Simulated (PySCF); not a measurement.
Lowest singlet excitation (eV) of eight silicon and germanium compounds: TDA-PBE beside TDA-ωB97X, computed with PySCF for isolated molecules in the bases named; differences from unrounded values. The eight are the first of their class met in an unordered collection, after screening for sound electronic states; none was chosen by its value. Each molecule has one DFT geometry for both levels.

```tsv
molecule	basis	TDA-ωB97X	TDA-PBE	difference
C2H4FNOSi, SMILES C(=O)=N[SiH2]CF	def2-SVPD	7.36	?	?
1-chloroethenyl(methyl)silane (C3H7ClSi), SMILES C=C(Cl)[SiH2]C	def2-SVPD	6.80	5.62	-1.18
C2H6O2Si, SMILES C[SiH2]C(=O)O	def2-SVPD	5.18	4.89	-0.29
dimethyl(silyl)silane (C2H10Si2), SMILES C[SiH](C)[SiH3]	def2-SVPD	7.34	6.40	-0.94
C2H7FSi2, SMILES [SiH3]/C=C/[SiH2]F	def2-SVPD	5.87	5.24	-0.64
C4H9NSi, SMILES C=C=C[Si@@H](C)N	def2-SVPD	5.60	4.86	-0.74
C₃H₄FNSi, SMILES [Si@H]1(F)C=CC=N1	def2-SVPD	3.81	?	?
CH10N2Si3, SMILES C[Si@H]1N[Si@@H](N)[SiH2]1	def2-SVPD	5.50	?	?
```

Q: What belongs in the gaps? (The exact figures need the calculation; the answer reports its results.)

A: 
- C₃H₄FNSi, SMILES [Si@H]1(F)C=CC=N1, TDA-PBE: 3.05
- C₃H₄FNSi, SMILES [Si@H]1(F)C=CC=N1, difference: -0.77
- CH10N2Si3, SMILES C[Si@H]1N[Si@@H](N)[SiH2]1, TDA-PBE: 4.69
- CH10N2Si3, SMILES C[Si@H]1N[Si@@H](N)[SiH2]1, difference: -0.81
- C2H4FNOSi, SMILES C(=O)=N[SiH2]CF, TDA-PBE: 6.51
- C2H4FNOSi, SMILES C(=O)=N[SiH2]CF, difference: -0.85

TDA-PBE lies below TDA-ωB97X in 8 and above it in 0 of the eight; the mean signed difference is -0.78 and the largest -1.18 eV.
